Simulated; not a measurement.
Reactions of C₂H₆Si, SMILES `C=C[SiH3]`.

Program: an electronic-structure code. Geometries: PBE0-D4/def2-TZVP. ΔE: electronic, gas phase. CCSD(T)/CBS adds triple-zeta CCSD(T) − MP2 to the extrapolated MP2 energy (def2 sets, frozen cores). This one scheme is used for every species. For Ga, Ge, Se outer-core shells are correlated without core-valence functions, which leaves a few kJ/mol of doubt a bond. Scalar relativity is left out up to krypton. One conformer a species, not always the lowest. Close contacts that the SMILES don't draw, and that count in the energies: Cl···B 2.32 Å in `CB([SiH3])CCl`.

Question: Order these by ΔE at CCSD(T)/CBS, lowest first. (An estimate is asked.)
A. `C=C[SiH3]` + `CB(N)O` → `CB(N)O[SiH3]` + `C=C`
B. `C=C[SiH3]` + `F[Si](F)(F)[SeH]` → `C=C[Se][Si](F)(F)F` + SiH₄
C. `C=C[SiH3]` + `CC(=O)O` → `CC(=O)O[SiH3]` + `C=C`
D. `C=C[SiH3]` + `CO[Si](O)(O)O[SiH3]` → `O[Si](O)([SiH3])O[SiH3]` + `C=COC`
E. `C=C[SiH3]` + `CB([SiH3])CCl` → `C=C[SiH2]Cl` + `CB(C)[SiH3]`
F. `C=C[SiH3]` + `[SiH3][GaH][SH]` → `[SiH3][S][GaH][SiH3]` + `C=C`
G. `C=C[SiH3]` + `OC[SeH]` → `C=C[Se]CO` + SiH₄
H. `C=C[SiH3]` + `[F][GeH]([F])[GeH3]` → `C=C[SiH2][GeH3]` + `[F][GeH2][F]`

Answer: E (-162.6 kJ/mol), A (-90.9 kJ/mol), C (-81.5 kJ/mol), F (-61.7 kJ/mol), H (+11.2 kJ/mol), G (+27.3 kJ/mol), B (+37.8 kJ/mol), D (+172.0 kJ/mol).

Largest T1 diagnostic: 0.015, for `CC(=O)O`.

Wall-clock times of runs on species here: PBE0-D4/def2-TZVP vibrational analysis (17 runs), 9 s to 8.1 min each. They ran on 2 to 4 threads of various AMD EPYC, Arm Neoverse and Intel Xeon processors (where recorded), plus one NVIDIA H100 GPU for one of the runs. Some shared hosts and GPUs; development build.
